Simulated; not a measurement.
The gradient vanishes at this geometry of [C3H9Ge]+.

```xyz
13

C      1.5185     0.8310    -0.4034
C      0.8349    -0.3619     0.1191
C     -0.1315    -0.3788     1.0959
Ge    -1.7744    -0.3352    -0.3969
H      2.5788     0.7341    -0.1273
H      1.1345     1.7668    -0.0017
H      1.5153     0.8458    -1.4975
H      1.1368    -1.3179    -0.3064
H     -0.3818    -1.3206     1.5760
H     -0.3418     0.5265     1.6595
H     -1.5597    -1.5351    -1.3125
H     -1.6565     1.0346    -1.0548
H     -2.8730    -0.4892     0.6499
```
Charge +1, spin multiplicity 1.

A frequency calculation with B3LYP (VWN5)/def2-TZVP, unrestricted follows. What does it show?

Minimum. Vibrational wavenumbers (cm⁻¹): 59, 112, 190, 252, 336, 423, 534, 544, 754, 790, 854, 859, 908, 962, 1012, 1028, 1094, 1224, 1311, 1382, 1421, 1453, 1488, 1595, 2185, 2220, 2227, 3000, 3058, 3103, 3128, 3146, 3197. No other multiplicity that converged ends lower. At this point <S²> = 0.00.
